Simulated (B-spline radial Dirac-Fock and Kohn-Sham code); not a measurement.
# Magnetic form factor of the 5f shell of No¹⁷⁺

System: nobelium as No¹⁷⁺, configuration [Xe] 4f14 5d10 5f5 6s2.

Input file task.json (cfg lists n, l and occupation; rrms is the nuclear radius in fm):

```json
{"items": [{
  "Z": 102,
  "q": 17,
  "cfg": [[1, 0, 2], [2, 0, 2], [2, 1, 6], [3, 0, 2], [3, 1, 6], [3, 2, 10], [4, 0, 2], [4, 1, 6], [4, 2, 10], [4, 3, 14], [5, 0, 2], [5, 1, 6], [5, 2, 10], [5, 3, 5], [6, 0, 2]],
  "A": 259,
  "rrms": 5.8989,
  "do": ["scatter"],
  "s": [0.0, 0.05, 0.1, 0.15, 0.2, 0.25, 0.3, 0.35, 0.4, 0.45, 0.5, 0.6, 0.7, 0.8, 0.9, 1.0, 1.1, 1.2, 1.4, 1.6, 1.8, 2.0, 2.5, 3.0, 3.5, 4.0, 5.0, 6.0],
  "pz": [0, 0.1, 0.2, 0.3, 0.4, 0.5, 0.6, 0.8, 1.0, 1.2, 1.4, 1.6, 1.8, 2.0, 2.5, 3.0, 4.0, 5.0, 7.0, 10.0, 15.0, 20.0, 30.0, 40.0, 60.0, 100.0],
  "hv_scatter": [5000, 8047.8, 10000, 17479.3, 20000, 50000, 100000, 500000]
}]}
```

Command: `python xray_run.py task.json out`

The computed values come from a radial finite-basis atomic code: Dirac-Fock orbitals of the configuration average with a finite nucleus. ⟨j_K⟩ is the integral of the 5f radial density with the spherical Bessel function j_K(4πsr), s = sin θ/λ.

Hund's rules give S = 5/2, L = 5, J = 5/2 for 5f5, so g = 0.286, and the dipole approximation is F = ⟨j0⟩ + C₂⟨j2⟩ with C₂ = (2 − g)/g = 6.000.

```
s (Å⁻¹)     ⟨j0⟩     ⟨j2⟩    ⟨j4⟩    ⟨j6⟩  F (dipole)
      0   1.0000   0.0000  0.0000  0.0000      1.0000
   0.05   0.9868   0.0053  0.0000  0.0000      1.0183
    0.1   0.9483   0.0205  0.0002  0.0000      1.0711
   0.15   0.8870   0.0441  0.0008  0.0000      1.1519
    0.2   0.8072   0.0740  0.0023  0.0000      1.2510
   0.25   0.7140   0.1071  0.0052  0.0002      1.3567
    0.3   0.6129   0.1407  0.0100  0.0004      1.4569
   0.35   0.5095   0.1718  0.0168  0.0010      1.5405
    0.4   0.4088   0.1983  0.0258  0.0019      1.5986
   0.45   0.3150   0.2183  0.0367  0.0035      1.6251
    0.5   0.2312   0.2310  0.0490  0.0058      1.6173
    0.6   0.1001   0.2337  0.0755  0.0129      1.5024
    0.7   0.0192   0.2108  0.0999  0.0235      1.2840
    0.8  -0.0189   0.1718  0.1175  0.0365      1.0119
    0.9  -0.0271   0.1270  0.1256  0.0503      0.7350
      1  -0.0181   0.0846  0.1241  0.0629      0.4893
    1.1  -0.0019   0.0493  0.1148  0.0727      0.2942
    1.2   0.0148   0.0233  0.1001  0.0786      0.1547
    1.4   0.0374  -0.0030  0.0648  0.0789      0.0197
    1.6   0.0425  -0.0057  0.0335  0.0672      0.0080
```

Radial moments of the shell: ⟨r²⟩ = 0.7186, ⟨r⁴⟩ = 0.7778, ⟨r⁶⟩ = 1.169 in powers of bohr.
